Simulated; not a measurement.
`[SiH3][AlH][SiH]1CO1`. The species carries charge 0 and has multiplicity 1.

| atom | x (Å) | y (Å) | z (Å) |
| --- | --- | --- | --- |
| Si1 | -1.7881 | -0.7255 | 1.4281 |
| Al2 | -0.5106 | 1.2970 | 0.8855 |
| Si3 | 0.9390 | 1.0489 | -1.0539 |
| C4 | 1.7557 | -0.5802 | -1.2690 |
| O5 | 0.5555 | -0.2942 | -2.0111 |
| H6 | -2.2763 | -0.7579 | 2.8354 |
| H7 | -0.9621 | -1.9441 | 1.1986 |
| H8 | -2.9774 | -0.8134 | 0.5325 |
| H9 | -0.5638 | 2.6431 | 1.7278 |
| H10 | 1.5321 | 2.1671 | -1.8387 |
| H11 | 1.6478 | -1.3867 | -0.5460 |
| H12 | 2.6482 | -0.6542 | -1.8890 |

Question: List the harmonic frequencies (cm⁻¹, unscaled) at PBE0-D4/def2-TZVP. (Estimate.)

Answer: the program gave: 41, 42, 56, 130, 179, 320, 343, 421, 440, 472, 575, 602, 653, 711, 747, 823, 857, 930, 938, 1036, 1111, 1133, 1468, 1912, 2192, 2197, 2207, 2212, 3085, 3170.

Question: Is this a minimum?

Answer: Yes, all 30 modes are real.

Question: Give the ideal-gas thermochemistry at 298.15 K and 1 bar (rigid rotor, harmonic oscillator; point group C1, symmetry number 1).

Answer: Zero-point energy 185.4 kJ/mol; H(298) − E = 212.0 kJ/mol; entropy 404.3 J/(mol·K), of which translation 168.4, rotation 119.4, vibration 116.5; G(298) − E = 91.5 kJ/mol. Modes under 100 cm⁻¹ are hindered rotations or soft bends, so the harmonic entropy is rough.

Question: And at 400, 500, 600, 800 and 1000 K?

Answer: 
```csv
T (K),H − E (kJ/mol),S (J/mol/K),G − E (kJ/mol)
400,227.3,448.1,48.0
500,244.4,486.2,1.3
600,263.2,520.4,-49.1
800,304.5,579.7,-159.3
1000,349.6,630.0,-280.3
```

Wall times of runs on this molecule (12 atoms): PBE0-D4/def2-TZVP relaxation, 80 s; PBE0-D4/def2-TZVP vibrational analysis, 3.2 min. They ran on 4 threads of Arm Neoverse V2. The hosts were shared, and the program was a development build.
